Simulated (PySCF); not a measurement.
# Excitation energy of Po²⁺ by level of theory

Po²⁺ [Xe] 4f14 5d10 6s2 6p2 (3P) → Po²⁺ [Xe] 4f14 5d10 6s1 6p3 (5S), as a difference of total energies. Computed with PySCF 2.14 in x2c-QZVPPall, with the spin-free X2C one-electron Hamiltonian (Gaussian nucleus). The calculations carry no spin-orbit coupling.

| method | excitation energy (eV) |
| --- | --- |
| UHF | 7.877 |
| TPSS | 10.268 |
| MN15 | 10.121 |

Spin-orbit coupling is strong in these open shells (close to jj coupling). The scalar numbers leave it out and a first-order estimate fails, so it can dominate the gap to the real levels.
